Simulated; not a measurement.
Reaction (redistribution): `[F][AlH][SbH2]` + `CBBO` → `O[BH][AlH][F]` + `C[BH][SbH2]`

Calculated with an electronic-structure code (gas phase, PBE0-D4/def2-TZVP geometries, no zero-point term in ΔE). CBS: MP2 limit from def2 TZ/QZ plus the TZ coupled-cluster correction, frozen cores. DFT in def2-TZVPP. B3LYP here is the variant with VWN-RPA as its local correlation; programs differ in this. HSE06 is defined as in plane-wave codes. Elements past krypton have def2 core potentials. For Sb outer-core shells are correlated without core-valence functions, which leaves a few kJ/mol of doubt a bond. One conformer a species, not always the lowest.

```csv
level,ΔE (kJ/mol),difference from CCSD(T)/CBS
LDA (SPW92),64.5,5.8
PBE-D4,62.2,3.5
BLYP-D4,59.8,1.1
r2SCAN-D4,65.9,7.2
B97M-V,67.1,8.4
PBE0-D4,63.5,4.8
B3LYP-D4,61.9,3.2
r2SCANh-D4,66.0,7.3
r2SCAN0-D4,66.2,7.5
HSE06-D4,63.7,5.0
BHLYP-D4,63.7,5.0
CAM-B3LYP-D4,61.6,2.9
ωB97X-V,59.8,1.1
ωB97M-V,61.3,2.6
B2PLYP,61.3,2.6
PBE-QIDH,62.1,3.4
PBE,63.3,4.6
revPBE,62.6,3.9
BLYP,62.6,3.9
PBE0,64.5,5.8
B3LYP,63.8,5.1
r2SCANh,66.3,7.6
r2SCAN0,66.5,7.8
HSE06,64.6,5.9
BHLYP,64.8,6.1
CAM-B3LYP,62.6,3.9
LC-ωPBE,61.8,3.1
RPA@PBE/def2-TZVPP,49.4,-9.3
HF/def2-SVP,61.7,3.0
CCSD/def2-SVP,55.5,-3.2
CCSD(T)/def2-SVP,54.1,-4.6
HF/def2-TZVPP,63.2,4.5
MP2/def2-TZVPP,58.0,-0.7
SCS-MP2/def2-TZVPP,56.6,-2.1
CCSD/def2-TZVPP,56.9,-1.8
CCSD(T)/def2-TZVPP,55.7,-3.0
HF/def2-QZVPP,63.0,4.3
MP2/def2-QZVPP,59.7,1.0
SCS-MP2/def2-QZVPP,58.1,-0.6
HF/CBS(def2),63.0,4.3
CCSD(T)/CBS,58.7,0
```

Largest T1 diagnostic among the species: 0.014.

Leaving LDA and LC-ωPBE aside and taking each functional with its dispersion term where it has one, the values, not all of them listed here, spread over 7.7 kJ/mol, from revPBE-D4 to B97M-V. At CCSD(T), def2-SVP lies −4.6 kJ/mol from the extrapolated value and def2-TZVPP −3.0 kJ/mol. In def2-TZVPP, CCSD(T) changes the Hartree–Fock value by −7.5 kJ/mol (the triples alone add −1.2 kJ/mol) and MP2 changes it by −5.2 kJ/mol.

CCSD(T)/CBS has its own doubt, a few kJ/mol and more with outer-core shells, so smaller differences from it don't rank the levels.

Wall-clock times of runs on species here (6 to 10 atoms): revPBE-D4/def2-TZVPP single point (4 runs), 1.6 to 2.9 s each; PBE0-D4/def2-TZVPP single point (4 runs), 2.2 to 3.8 s each; BHLYP-D4/def2-TZVPP single point (4 runs), 2.3 to 4 s each; r2SCAN0-D4/def2-TZVPP single point (4 runs), 3.9 to 6 s each; wB97M-V/def2-TZVPP single point (4 runs), 9 to 14 s each; PBE0-D4/def2-TZVP vibrational analysis (4 runs), 65 s to 1.9 min each. They ran on 2 threads of various Arm Neoverse and Intel Xeon processors. The hosts were shared, so the times are rough. The program was a development build.
